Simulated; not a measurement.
Ideal-gas functions of `C1OC[Se]1` at 800 K and 1 bar, from a frequency run at PBE0-D4/def2-TZVP.

Molar mass 123.01 g/mol, point group C2v (symmetry number 2), electronic degeneracy 1, moments of inertia 44.269, 120.635, 158.379 u Å². Harmonic wavenumbers (cm⁻¹, unscaled): 43, 445, 615, 782, 850, 880, 1002, 1120, 1143, 1182, 1268, 1309, 1501, 1525, 3055, 3061, 3117, 3118.

Use S(trans) = R[1.5 ln M + 2.5 ln T − 1.1517]; rotational temperatures θ = 24.2544 K / I; S(rot) = R[ln(√π/σ · √(T³/θAθBθC)) + 1.5]; for each mode x = 1.438777 ν̃/T, S = R[x/(eˣ − 1) − ln(1 − e⁻ˣ)] and H = RT x/(eˣ − 1); 1 cm⁻¹ = 0.0119627 kJ/mol; R = 8.31446 J/(mol·K).

Question: By hand: the entropy, in J/(mol·K).

Answer: Translation 189.4. Rotation: θ = 0.5479, 0.2011, 0.1531 K, giving 111.8. Vibration, mode by mode: 29.60, 10.38, 7.89, 6.13, 5.55, 5.31, 4.46, 3.77, 3.65, 3.45, 3.06, 2.88, 2.20, 2.12, 0.22, 0.22, 0.20, 0.20, in all 91.3. Electronic 0.0. Sum 392.5 J/(mol·K).

Question: By hand: H − E and G − E in kJ/mol, counted from the electronic energy.

Answer: Zero-point energy ½ × 26016 × 0.0119627 = 155.6; thermal vibration 37.8; translation, rotation and pV give 4 RT = 26.6. H − E = 220.0 kJ/mol, and G − E = 220.0 − 800 × 392.5/1000 = -94.0 kJ/mol.

Vibration gives 23 % of the entropy, 29.6 J/(mol·K) of it from the mode under 150 cm⁻¹: soft modes count most, and the harmonic formula is weakest for them.

Wall-clock times of runs on this molecule (8 atoms): PBE0-D4/def2-TZVP relaxation, 27 s; PBE0-D4/def2-TZVP vibrational analysis, 85 s. They ran on 2 threads of Arm Neoverse V2. The hosts were shared, so the times are rough. The program was a development build.
